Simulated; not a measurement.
`C[C@@H]1[O][Ge@@H]1[OH]`. Charge 0, multiplicity 1. Geometry: relaxed with PBE0-D4/def2-TZVP. It is one conformer, not always the lowest.

```xyz
11

C     0.810   -1.262    0.161
C     0.721    0.087   -0.484
O     0.756    1.214    0.427
Ge   -0.839    1.169   -0.442
O    -2.207    0.814    0.616
H     0.056   -1.399    0.940
H     0.686   -2.053   -0.582
H     1.794   -1.380    0.629
H     1.404    0.209   -1.327
H    -1.208    2.400   -1.256
H    -1.973    0.200    1.317
```

(1) What is the dipole moment at ωB97M-V/def2-TZVPP? (Estimate.)

(2) And with PBE, r2SCAN, B3LYP? (An estimate is asked.)

(3) Give the Mulliken charges with ωB97M-V, r2SCAN, B3LYP in def2-TZVPP. (Estimate.)

## Answers

(1) Computed: 1.97 D, with components (-0.27, -1.51, -1.24) D in this frame, pointing from negative to positive charge.

(2) Computed: PBE 1.79 D, r2SCAN 1.86 D, B3LYP 1.96 D.

(3) The program gave:
```tsv
atom	ωB97M-V	r2SCAN	B3LYP
C1	-0.23	-0.07	-0.18
C2	-0.04	0.08	0.01
O3	-0.44	-0.45	-0.45
Ge4	0.51	0.49	0.51
O5	-0.41	-0.43	-0.41
H6	0.06	0.01	0.05
H7	0.10	0.04	0.08
H8	0.11	0.05	0.09
H9	0.11	0.05	0.09
H10	0.05	0.02	0.03
H11	0.18	0.20	0.18
```

B3LYP here is the variant with VWN-RPA as its local correlation; programs differ in this.

Wall-clock times of runs on this molecule (11 atoms): PBE0-D4/def2-TZVPP single point, 3.1 s; wB97M-V/def2-TZVPP single point, 12 s; PBE0-D4/def2-TZVP relaxation, 81 s. They ran on 4 threads of Arm Neoverse V2. The hosts were shared with other jobs. The program was a development build.
